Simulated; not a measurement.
Reactions of CH2F2Zn (`F[CH2][Zn][F]`).

Computed with an electronic-structure code on PBE0-D4/def2-TZVP structures; ΔE is electronic, products minus reactants. CBS: MP2 limit from def2 TZ/QZ plus the TZ coupled-cluster correction, frozen cores. This one scheme is used for every species, atoms too. No spin–orbit coupling; open shells (•) take unrestricted orbitals. Spin–orbit coupling would lower the free atoms: a little for C, F. For Br, Se outer-core shells are correlated without core-valence functions, so the limit isn't a true one: a few kJ/mol of doubt a bond, and 10 to 20 or more in all where bonds break to atoms. Scalar relativity is left out up to krypton. One conformer a species, not always the lowest.

Q: Order these by ΔE at CCSD(T)/CBS, lowest first. (Estimate.)
A. `F[CH2][Zn][F]` + `OCCCF` → `FCCCOCF` + `[F][ZnH]`
B. `F[CH2][Zn][F]` + CH₄ → `[CH3][Zn][CH2]F` + H–F
C. `F[CH2][Zn][F]` + NH₃ → `[NH2][Zn][CH2]F` + H–F
D. `F[CH2][Zn][F]` → C• + 2 F• + 2 H• + Zn (atom)
E. `F[CH2][Zn][F]` + HBr → `[F][Zn][Br]` + fluoromethane
F. `F[CH2][Zn][F]` + `OB(O)O` → `OB(O)[O][Zn][F]` + fluoromethane
G. `F[CH2][Zn][F]` + H₂Se → `[F][Zn][CH2][SeH]` + H–F
H. `F[CH2][Zn][F]` + `[OH][AlH2]` → `[OH][AlH][Zn][F]` + fluoromethane

A: E (-174.6 kJ/mol), H (-83.7 kJ/mol), G (-74.9 kJ/mol), F (-61.6 kJ/mol), A (-7.2 kJ/mol), C (+64.4 kJ/mol), B (+103.6 kJ/mol), D (+1898.4 kJ/mol).

Largest T1 diagnostic: 0.018, for `[F][ZnH]`.

Wall-clock times of runs on species here (2 to 15 atoms): PBE0-D4/def2-TZVP relaxation (18 runs), 0.76 s to 2.4 min each on 2 to 4 threads, plus one NVIDIA H100 GPU for one of the runs; PBE0-D4/def2-TZVP vibrational analysis (14 runs), 1.2 s to 2.6 min each on 2 to 4 threads. They ran on various AMD EPYC, Arm Neoverse and Intel Xeon processors (where recorded). Some hosts and some GPUs were shared with other jobs. The program was a development build.
